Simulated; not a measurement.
Reaction (redistribution): `CC([SiH3])BF` + `C[O][InH2]` → `FB[O][InH2]` + `CC(C)[SiH3]`

Calculated with an electronic-structure code (gas phase, PBE0-D4/def2-TZVP geometries, no zero-point term in ΔE). CCSD(T)/CBS is the MP2 limit (def2-TZVPP, def2-QZVPP) plus CCSD(T) − MP2 in def2-TZVPP, frozen cores. Functionals use def2-TZVPP. def2 core potentials past Kr. For In outer-core shells are correlated without core-valence functions, which leaves a few kJ/mol of doubt a bond. Each species was taken in one conformer, which may not be the lowest.

(1) Is it downhill or uphill in electronic energy at CCSD(T)/CBS, and by how much? (An estimate is asked.)

(2) What do these levels give: BLYP-D4, PBE0-D4, BHLYP-D4, CCSD/def2-SVP, CCSD(T)/def2-SVP, HF/def2-QZVPP? (Estimate.)

(3) What do rigid-rotor, harmonic-oscillator terms from PBE0-D4/def2-TZVP frequencies (298.15 K, 1 bar) make of the CCSD(T)/CBS value? (Estimate.)

Largest T1 diagnostic among the species: 0.017.

Results:

(1) Computed: Downhill: ΔE = -2.24 eV.

(2) The calculation gave: BLYP-D4 -2.08, PBE0-D4 -2.14, BHLYP-D4 -2.21, CCSD/def2-SVP -2.38, CCSD(T)/def2-SVP -2.38, HF/def2-QZVPP -2.23 eV.

(3) Computed: ΔZPE = +0.04 eV, ΔH = -2.22 eV, ΔS = -14 J/(mol·K), ΔG = -2.17 eV.

At CCSD(T), def2-SVP lies −0.15 eV from the extrapolated value and def2-TZVPP +0.00 eV. From r2SCAN to r2SCAN0 (25 % exact exchange), in def2-TZVPP and without D4, ΔE moves by −0.04 eV. Leaving LDA and LC-ωPBE aside and taking each functional with its dispersion term where it has one, the values, not all of them listed here, spread over 0.16 eV, from PBE-QIDH to revPBE-D4. LDA lies −0.08 eV from PBE without D4.

Wall times of runs on species here (7 to 14 atoms): BLYP-D4/def2-TZVPP single point (4 runs), 1.2 to 4.7 s each; BHLYP-D4/def2-TZVPP single point (4 runs), 1.6 to 6 s each; PBE0-D4/def2-TZVP relaxation (4 runs), 12 to 68 s each; PBE0-D4/def2-TZVP vibrational analysis (4 runs), 48 s to 3.1 min each. They ran on 2 to 4 threads of various AMD EPYC, Arm Neoverse and Intel Xeon processors. The hosts were shared, so the times are rough. The program was a development build.
